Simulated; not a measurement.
All-electron atom: Ir II in [Xe] 4f14 5d7 6s1. Method: scalar-relativistic Kohn-Sham, revPBE, spin-polarised, spherical densities, finite nucleus; open shells are filled with parallel spins first (spin-orbit coupling, left out, can overturn this in heavy ions); Fermi nuclear charge, rms radius 5.4032 fm; computed with a radial shooting solver on a logarithmic mesh with Libxc functionals.

Unscreened Slater integrals over Kohn-Sham orbitals (eV). They are taken over the spin-up orbitals.

F0(6s,6s): 9.2131
F0(6s,5d): 10.770
G2(6s,5d): 2.8335
F0(6s,5p): 11.448
G1(6s,5p): 0.86642
F0(6s,4f): 12.112
G3(6s,4f): 0.33756
F0(5d,5d): 14.834
F2(5d,5d): 7.5969
F4(5d,5d): 4.9866
F0(5d,5p): 17.256
F2(5d,5p): 8.3156
G1(5d,5p): 9.8494
G3(5d,5p): 6.0673
F0(5d,4f): 19.409
F2(5d,4f): 4.3253
F4(5d,4f): 1.9889
G1(5d,4f): 1.4543
G3(5d,4f): 1.3356
G5(5d,4f): 1.0592
F0(5p,5p): 21.538
F2(5p,5p): 11.603
F0(5p,4f): 26.519
F2(5p,4f): 8.2679
G2(5p,4f): 3.3000
G4(5p,4f): 2.7449
F0(4f,4f): 46.574
F2(4f,4f): 22.907
F4(4f,4f): 14.537
F6(4f,4f): 10.507

Derived for the open shells (J is the average intra-shell exchange parameter used in DFT+U). 5d: Racah B = F2/49 - 5 F4/441 = 0.09850 eV, C = 35 F4/441 = 0.3958 eV, C/B = 4.02, F4/F2 = 0.656, J = (F2 + F4)/14 = 0.8988 eV.

Cost: the calculation behind this took 0.33 s of wall time on one thread (processor not recorded).
